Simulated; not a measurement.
Reaction (formal exchange of groups at a Te–C bond): `CC(F)[TeH]` + `[NH2][AlH][SiH2]S` → `[NH2][AlH][SiH2][TeH]` + `CC(F)S`

Computed with an electronic-structure code on PBE0-D4/def2-TZVP structures; ΔE is electronic, products minus reactants. CCSD(T)/CBS adds triple-zeta CCSD(T) − MP2 to the extrapolated MP2 energy (def2 sets, frozen cores). DFT in def2-TZVPP. B3LYP here is the variant with VWN-RPA as its local correlation; programs differ in this. Elements past krypton have def2 core potentials. For Te outer-core shells are correlated without core-valence functions, which leaves a few kJ/mol of doubt a bond. Each species was taken in one conformer, which may not be the lowest.

```csv
level,ΔE (kJ/mol)
B3LYP-D4,-16.5
B3LYP,-15.6
SCS-MP2/def2-TZVPP,-16.6
CCSD(T)/def2-TZVPP,-17.7
```

**Question.** What does CCSD(T)/CBS give? (Estimate.)

**Answer.** Computed: -19.0 kJ/mol. The listed levels differ from it by 2.5, 3.4, 2.4, 1.3 kJ/mol.

Largest T1 diagnostic among the species: 0.013.

CCSD(T)/CBS has its own doubt, a few kJ/mol and more with outer-core shells, so smaller differences from it don't rank the levels.

Wall-clock times of runs on species here (9 to 10 atoms): PBE0-D4/def2-TZVPP single point (4 runs), 1.7 to 7 s each; PBE0-D4/def2-TZVP vibrational analysis (3 runs), 2.1 to 4.3 min each. They ran on 2 to 4 threads of various AMD EPYC and Intel Xeon processors. The hosts were shared with other jobs. The program was a development build.
